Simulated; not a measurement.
Question: Coulomb parameter of the 5d shell of neutral tungsten in the model configuration [Xe] 4f14 5d2.5 6s2 6p1.5, as a second difference U = [E(n + 0.5) + E(n - 0.5) - 2 E(n)] / (0.5)^2 with all orbitals relaxed. "Bare": the charge of the atom changes with n. "Screened": the 6p shell takes up the change at fixed total charge, which measures U(5d,5d) + U(6p,6p) - 2 U(5d,6p). Calculated with a radial shooting solver on a logarithmic mesh with Libxc functionals: Dirac Kohn-Sham, PBE, spin-unpolarised, spherical densities, finite nucleus; open shells are shared between the two j in proportion to 2j + 1; Fermi nuclear charge, rms radius 5.3658 fm. Estimate both.

Answer: U(bare) = 8.468 eV, U(screened by 6p) = 1.944 eV, against the Slater integral F0(5d,5d) = 12.974 eV with frozen orbitals. The step up makes a negative ion, whose loosely bound charge lowers the bare value.

Timing: 5 timed runs behind this took 0.25 to 0.27 s of wall time each (median 0.27 s), on one thread (processor not recorded).
